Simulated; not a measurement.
U, configuration [Rn] 5f3 6d1 7s2.

All-electron calculation, Dirac Kohn-Sham, PBEsol, spin-unpolarised, spherical densities, point nucleus; open shells fill j = l - 1/2 first. Program: a radial shooting solver on a logarithmic mesh with Libxc functionals.

Energy parts (hartree):
part                       energy
total                 -28076.0312
kinetic                34455.0987
electron-nucleus      -72533.7760
Hartree                10474.3777
exchange-correlation    -471.7316

Orbitals (lengths in bohr, moments of r in powers of bohr; r(max) is where P^2 peaks; r(90%) holds 90 % of the orbital's charge):
| orbital | occ. | eigenvalue (hartree) | r(90%) | <r^2> | r(max) | small-component weight |
|---|---|---|---|---|---|---|
| 1s1/2 | 2 | -4255.482 | 0.0253 | 0.0002614 | 0.008112 | 1.28e-01 |
| 2s1/2 | 2 | -794.7091 | 0.0894 | 0.003854 | 0.04853 | 3.01e-02 |
| 2p1/2 | 2 | -766.1563 | 0.0775 | 0.002657 | 0.03464 | 3.02e-02 |
| 2p3/2 | 4 | -625.4848 | 0.0910 | 0.003823 | 0.04358 | 2.55e-02 |
| 3s1/2 | 2 | -200.5680 | 0.217 | 0.02494 | 0.1370 | 1.03e-02 |
| 3p1/2 | 2 | -187.6291 | 0.209 | 0.02241 | 0.1268 | 1.03e-02 |
| 3p3/2 | 4 | -155.2179 | 0.235 | 0.02854 | 0.1446 | 8.89e-03 |
| 3d3/2 | 4 | -134.7957 | 0.210 | 0.02142 | 0.1112 | 8.78e-03 |
| 3d5/2 | 6 | -128.2222 | 0.217 | 0.02305 | 0.1159 | 8.44e-03 |
| 4s1/2 | 2 | -51.06857 | 0.458 | 0.1157 | 0.3049 | 3.74e-03 |
| 4p1/2 | 2 | -45.24931 | 0.462 | 0.1155 | 0.3009 | 3.64e-03 |
| 4p3/2 | 4 | -36.79624 | 0.513 | 0.1431 | 0.3355 | 3.11e-03 |
| 4d3/2 | 4 | -27.54799 | 0.521 | 0.1426 | 0.3232 | 2.90e-03 |
| 4d5/2 | 6 | -25.99428 | 0.537 | 0.1514 | 0.3332 | 2.77e-03 |
| 4f5/2 | 6 | -13.83853 | 0.546 | 0.1453 | 0.2834 | 2.43e-03 |
| 4f7/2 | 8 | -13.43381 | 0.554 | 0.1497 | 0.2877 | 2.38e-03 |
| 5s1/2 | 2 | -11.32767 | 0.943 | 0.4984 | 0.6340 | 1.20e-03 |
| 5p1/2 | 2 | -9.07149 | 0.989 | 0.5423 | 0.6526 | 1.11e-03 |
| 5p3/2 | 4 | -7.06947 | 1.10 | 0.6730 | 0.7248 | 9.24e-04 |
| 5d3/2 | 4 | -3.77686 | 1.26 | 0.8571 | 0.7842 | 7.32e-04 |
| 5d5/2 | 6 | -3.48054 | 1.31 | 0.9140 | 0.8080 | 6.92e-04 |
| 6s1/2 | 2 | -1.73983 | 2.10 | 2.431 | 1.352 | 2.91e-04 |
| 6p1/2 | 2 | -1.09044 | 2.38 | 3.075 | 1.477 | 2.31e-04 |
| 6p3/2 | 4 | -0.76496 | 2.75 | 4.061 | 1.673 | 1.76e-04 |
| 7s1/2 | 2 | -0.15450 | 5.94 | 18.68 | 3.495 | 3.59e-05 |
| 5f5/2 | 3 | -0.12444 | 2.45 | 2.828 | 1.056 | 2.91e-04 |
| 5f7/2 | 0 | -0.09433 | 2.57 | 3.100 | 1.077 | 2.75e-04 |
| 6d3/2 | 1 | -0.09346 | 5.05 | 12.16 | 2.357 | 6.24e-05 |
| 6d5/2 | 0 | -0.07576 | 5.44 | 14.03 | 2.492 | 5.41e-05 |

The highest occupied level is 6d3/2 at -2.543 eV. The configuration is held as typed, so some empty levels lie below it. For comparison, the ionisation energy in NIST's Atomic Spectra Database is 6.194 eV (measured). In exact Kohn-Sham theory the highest level is minus the ionisation energy, but local and semilocal functionals leave it too shallow, through self-interaction and a potential that decays too fast; potentials with the right tail come closer. Summed over all electrons, <r^2> = 104.0 bohr^2, which gives a Langevin (diamagnetic) susceptibility term of -82.4 x 10^-6 cm^3/mol. The density falls to 0.001 e/bohr^3 at r = 5.36 bohr.

Beside tabulated values, note that spin-unpolarised runs miss the spin-polarisation part of the exchange energy of open shells.

The calculation behind this needed 0.25 s of wall time on one thread (processor not recorded).
